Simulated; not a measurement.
A set of 12 reactions (ligand exchange), with CCSD(T)/CBS values in kJ/mol:

| reaction | ΔE |
| --- | --- |
| `CC(C)B(F)F` + `CCO` → `CCOB(F)F` + `CCC` | -130.5 |
| `N[SiH2]S[SiH2]F` + `C[NH][GeH3]` → `C[N]([GeH3])[SiH2]F` + `N[SiH2]S` | -9.2 |
| `O[SiH](O)[SiH3]` + H₂Te → `O[SiH]([SiH3])[TeH]` + H₂O | 29.5 |
| `[SiH3]B1B[SiH2]1` + `NC(=O)S` → `O=C(S)N[SiH3]` + `B1B[SiH2]1` | -33.4 |
| `[SiH3]C1BO1` + `[OH][Ga]([OH])[F]` → `[OH][Ga]([F])[O][SiH3]` + `B1CO1` | -102.5 |
| `[SiH3][CH2][SbH2]` + `C=CCN` → `C=CCN[SiH3]` + `[CH3][SbH2]` | -44.5 |
| `CBN[SiH3]` + `C=C[Si](N)(O)F` → `C=C[Si](N)(F)O[SiH3]` + `CBN` | -65.7 |
| `FB(F)Cl` + `CCO` → `CCOB(F)Cl` + H–F | -6.8 |
| `C=C[CH2][Al]([Cl])[Cl]` + `BO` → `B[O][Al]([Cl])[Cl]` + `C=CC` | -123.4 |
| `[Cl][GeH2][GeH2][Cl]` + HI → `[Cl][GeH2][I]` + `[Cl][GeH3]` | -54.4 |
| `CBCC(O)=S` + `NCS` → `CBSCN` + `CC(O)=S` | -130.1 |
| `[SiH3]C[NH][AlH][SH]` + `BN[SiH3]` → `BN([SiH3])[SiH3]` + `C[NH][AlH][SH]` | -54.3 |

Gas-phase electronic energies from the program, PBE0-D4/def2-TZVP geometries. CBS: MP2 limit from def2 TZ/QZ plus the TZ coupled-cluster correction, frozen cores. This one scheme is used for every species. DFT in def2-TZVPP. B3LYP here is the variant with VWN-RPA as its local correlation; programs differ in this. def2 core potentials past Kr. For Ga, Ge, I, Sb, Te outer-core shells are correlated without core-valence functions, which leaves a few kJ/mol of doubt a bond. Scalar relativity is left out up to krypton. One conformer a species, not always the lowest.

Question: Give the mean, mean absolute and largest difference (level minus CCSD(T)/CBS, kJ/mol) for: PBE-D4, r2SCAN-D4, PBE0-D4, B3LYP-D4, ωB97X-V, r2SCAN, HF/def2-TZVPP, MP2/def2-TZVPP, SCS-MP2/def2-TZVPP, CCSD(T)/def2-TZVPP, MP2/def2-QZVPP, SCS-MP2/def2-QZVPP, MP2/CBS(def2), CCSD/CBS(def2). (An estimate is asked.)

Answer: the program gave:
```csv
level,mean,mean absolute,largest
PBE-D4,7.2,9.7,21.0
r2SCAN-D4,2.5,5.0,8.2
PBE0-D4,4.6,6.0,15.1
B3LYP-D4,-0.3,4.1,8.4
ωB97X-V,2.1,2.9,12.5
r2SCAN,2.6,5.2,10.1
HF/def2-TZVPP,-7.6,16.6,-39.9
MP2/def2-TZVPP,-0.9,2.3,-5.5
SCS-MP2/def2-TZVPP,-1.9,4.5,11.4
CCSD(T)/def2-TZVPP,1.1,2.6,11.0
MP2/def2-QZVPP,-1.8,2.5,-6.2
SCS-MP2/def2-QZVPP,-2.7,4.1,-6.8
MP2/CBS(def2),-2.0,3.2,-8.8
CCSD/CBS(def2),-1.0,2.7,-7.4
```

The largest T1 diagnostic in the set is 0.017, for `CC(O)=S` (customary mark 0.02).

CCSD(T)/CBS is a level of theory with its own doubt, and the functionals carry their triple-zeta basis error, so these figures describe this set and don't rank the functionals.

Wall times of runs on species here (2 to 15 atoms): PBE-D4/def2-TZVPP single point (47 runs), 0.2 to 16 s each on 2 to 4 threads, plus one NVIDIA H100 GPU for 2 of the runs; B3LYP-D4/def2-TZVPP single point (47 runs), 0.25 to 12 s each on 2 to 4 threads, plus one NVIDIA H100 GPU for 2 of the runs; MP2/def2-QZVPP single point (40 runs), 4.7 to 52 s each on 2 to 4 threads, plus one NVIDIA H100 GPU for 2 of the runs; PBE0-D4/def2-TZVP vibrational analysis (41 runs), 0.8 s to 5.3 min each on 2 to 4 threads, plus one NVIDIA H100 GPU for 2 of the runs. They ran on various AMD EPYC, Arm Neoverse and Intel Xeon processors (where recorded). Some hosts and some GPUs were shared, so the times are rough. The program was a development build.
